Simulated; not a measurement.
Pd(allyl)(malonaldehydate) (C6H8O2Pd). Total charge 0; singlet. Geometry PBE-D4/def2-SVP.

```xyz
17

C     1.275    0.470   -2.111
C    -0.099    0.508   -2.489
C    -0.880   -0.662   -2.256
C    -1.225   -0.639    2.157
C    -0.162   -0.060    2.879
C     0.983    0.528    2.306
O    -1.376   -0.731    0.896
O     1.275    0.671    1.074
Pd    0.026    0.008   -0.458
H     1.868   -0.451   -2.251
H     1.853    1.406   -2.068
H    -0.592    1.473   -2.699
H    -0.444   -1.665   -2.408
H    -1.978   -0.605   -2.327
H    -2.050   -1.088    2.762
H    -0.222   -0.086    3.976
H     1.749    0.923    3.018
```

In the def2 sets Pd takes a core potential, while STO-3G treats all electrons; there is no spin–orbit coupling. The restricted singlet is unstable towards broken spin symmetry in Hartree–Fock (as tested in another run); at HF/STO-3G, LDA (SPW92)/def2-TZVP, PBE-D4/def2-TZVP, BLYP-D4/def2-TZVP and others this wasn't settled. No other spin state of charge 0 was run.

(1) Estimate the orbital energies around the gap (eV) with HF/STO-3G, LDA (SPW92)/def2-TZVP, PBE-D4/def2-TZVP, BLYP-D4/def2-TZVP, r2SCAN-D4/def2-TZVP.

Answers

(1) 
| orbital | HF/STO-3G | LDA (SPW92)/def2-TZVP | PBE-D4/def2-TZVP | BLYP-D4/def2-TZVP | r2SCAN-D4/def2-TZVP |
| --- | --- | --- | --- | --- | --- |
| HOMO−9 | -12.00 | -9.44 | -9.19 | -9.02 | -9.50 |
| HOMO−8 | -10.93 | -8.50 | -8.36 | -8.23 | -8.65 |
| HOMO−7 | -10.30 | -8.27 | -8.04 | -7.87 | -8.25 |
| HOMO−6 | -9.26 | -7.53 | -7.31 | -7.18 | -7.59 |
| HOMO−5 | -8.44 | -6.90 | -6.66 | -6.50 | -6.84 |
| HOMO−4 | -7.71 | -6.42 | -6.21 | -6.08 | -6.43 |
| HOMO−3 | -7.45 | -6.29 | -6.07 | -5.94 | -6.28 |
| HOMO−2 | -7.06 | -6.02 | -5.81 | -5.68 | -6.01 |
| HOMO−1 | -6.71 | -5.83 | -5.60 | -5.47 | -5.79 |
| HOMO | -6.31 | -5.71 | -5.48 | -5.33 | -5.65 |
| LUMO | 5.81 | -2.50 | -2.22 | -2.07 | -2.06 |
| LUMO+1 | 6.38 | -2.34 | -2.11 | -1.96 | -1.98 |
| LUMO+2 | 9.18 | -1.49 | -1.23 | -1.11 | -1.01 |
| LUMO+3 | 9.52 | -0.10 | 0.02 | 0.04 | 0.60 |
| LUMO+4 | 10.97 | 0.24 | 0.33 | 0.35 | 0.90 |
| LUMO+5 | 11.47 | 0.47 | 0.58 | 0.58 | 1.27 |

Timing: 5 timed runs behind this (inputs of 17 atoms) needed 0.85 to 7 s of wall time each (median 4.4 s), on 4 threads of Intel Xeon at 2.6 GHz. Of these: BLYP-D4/def2-TZVP single point, 4.4 s; PBE-D4/def2-TZVP single point, 5.5 s; r2SCAN-D4/def2-TZVP single point, 7 s. Launch command: `dft run in.yaml --threads 4 --pin off --events-out ev --progress --plain --max-ram 4787MiB`. This isn't a like-for-like benchmark. The hosts were shared with other jobs. The program was a development build.
